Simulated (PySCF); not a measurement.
C2H7S (SMILES CC[SH2+]), charge +1, singlet, geometry from GFN2-xTB. Base run: DF-B3LYP/aug-cc-pVDZ in PySCF.

Here is a job for PySCF.
```python
from pyscf import gto, scf, dft
import numpy

mol = gto.Mole()
mol.atom = '''
    C     1.53145653    0.73564742    0.10694436
    C     0.02726540    0.87468496    0.06850411
    S    -0.75523355   -0.79638233   -0.18004300
    H    -1.99146346   -0.50823109    0.28749942
    H    -0.37068924    1.30238251    0.98666784
    H    -0.29446314    1.46595224   -0.78878956
    H     1.96823129    1.72963885    0.17858664
    H     1.86336116    0.16284318    0.96947556
    H     1.91447533    0.27099735   -0.79813333
    H    -0.35804669   -1.34346000    0.99269072
'''
mol.basis = 'aug-cc-pvdz'
mol.charge = 1
mol.verbose = 4
mol.build()
print('smallest overlap eigenvalue', numpy.linalg.eigvalsh(mol.intor('int1e_ovlp'))[0])

mf = dft.RKS(mol)
mf.xc = 'b3lyp'
mf = mf.density_fit(auxbasis='def2-universal-jkfit')
mf.kernel()
mf.analyze()
```

The base run was repeated with changes; each row names its change, and settings that it needs were set with it.

```csv
change,ΔE vs base (µEh),basis functions,orbitals kept,SCF cycles,outcome
base,0.0,136,136,9,converged
remove_linear_dep_ threshold = 1e-5,0.0,136,136,9,converged
remove_linear_dep_ threshold = 1e-4,0.0,136,136,9,converged
remove_linear_dep_ threshold = 1e-6,0.0,136,136,9,converged
remove_linear_dep_ threshold = 1e-8,0.0,136,136,9,converged
remove_linear_dep_ threshold = 1e-2,-,136,-,50,not converged
cart = on,-2477,142,142,9,converged
remove_linear_dep_ threshold = 1e-3,-,136,-,50,not converged
```
